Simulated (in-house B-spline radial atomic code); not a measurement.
# Ionising Lr6+ with different functionals

Computed with a B-spline radial code for spherical atoms: four-component Dirac-Coulomb Hamiltonian, Fermi nucleus of rms radius 5.94651 fm, spin-restricted, spherical fractional occupations for the functionals, and exact exchange of hybrids averaged over the configuration. The ionisation energy is the difference of two self-consistent energies, [Rn] 5f11 → [Rn] 5f10, without Breit or QED terms; ε is the level of the shell that loses the electron (mean over j). The electron is taken from both j subshells in proportion to 2j + 1, so the result is a j average, not the step between ground levels.

```csv
method,rung,ΔSCF (eV),-ε(5f) (eV)
BHandHLYP,global hybrid,102.93,99.19
B97-1,global hybrid,?,?
PBE0,global hybrid,?,?
LC-wPBE,range-separated hybrid,103.50,98.68
```

(1) What does PBE0 give?

(2) What does B97-1 give?

(3) Among the functionals, which spreads more, the ΔSCF values or the orbital energies?

(4) How do they compare with the NIST value?

Results:

(1) ΔSCF 103.48 eV, and -ε(5f) = 96.40 eV.

(2) ΔSCF 103.44 eV, and -ε(5f) = 95.83 eV.

(3) The orbital energies: ΔSCF values span about 0.56 eV and the orbital energies 3.36 eV; here energy differences depend much less on the functional than eigenvalues do.

(4) NIST lists 96 eV ± 2 (tabulated theory, ground level to ground level). Errors run from +6.93 to +7.50 eV. The correlated functionals all miss on the same side by more than they spread, so the cause is common to them (Breit-QED terms, spin polarisation, the choice among j levels, multiplet and fine-structure energies, or a listed next ion that isn't the cheapest removal here) and closeness doesn't rank the functionals.

Cost: 4 timed runs behind this took 3 to 13 s of wall time each, on one thread (processor not recorded).
